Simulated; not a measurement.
Consider the germylene formation by 1,1-elimination: `C[CH]([AlH2])[GeH3]` → `C[CH2][AlH2]` + `[GeH2]`.

Calculated with an electronic-structure code (gas phase, PBE0-D4/def2-TZVP geometries, no zero-point term in ΔE). CCSD(T)/CBS adds triple-zeta CCSD(T) − MP2 to the extrapolated MP2 energy (def2 sets, frozen cores). For Ge outer-core shells are correlated without core-valence functions, which leaves a few kJ/mol of doubt a bond. Scalar relativity is left out up to krypton.

```csv
species,CCSD/CBS(def2) energy (Eh)
`C[CH]([AlH2])[GeH3]`,-2399.59565
`C[CH2][AlH2]`,-322.29528
`[GeH2]`,-2077.23938
```

Problem. Work out ΔE.

Solution. ΔE = (-322.29528) + (-2077.23938) − (-2399.59565) = 0.06099 Eh = +1.66 eV. CCSD(T)/CBS gives +1.74 eV.

Largest T1 diagnostic among the species: 0.012.

From PBE to PBE0 (25 % exact exchange), in def2-TZVPP and without D4, ΔE moves by +0.10 eV. The D4 term adds +0.18 eV with B3LYP and +0.10 eV with PBE0; it sums over pairs of atoms, weighted by their polarisabilities, and B3LYP, whose exchange is more repulsive, gets the larger term. In def2-TZVPP, CCSD(T) changes the Hartree–Fock value by +0.48 eV (the triples alone add +0.08 eV) and MP2 changes it by +0.67 eV.

B3LYP here is the variant with VWN-RPA as its local correlation; programs differ in this.

Wall times of runs on species here (3 to 13 atoms): PBE0-D4/def2-TZVPP single point (3 runs), 0.55 to 3.8 s each; PBE0-D4/def2-TZVP relaxation (3 runs), 2.7 to 45 s each. They ran on 2 to 4 threads of Arm Neoverse V2 (where recorded). Some hosts were shared, and the program was a development build.
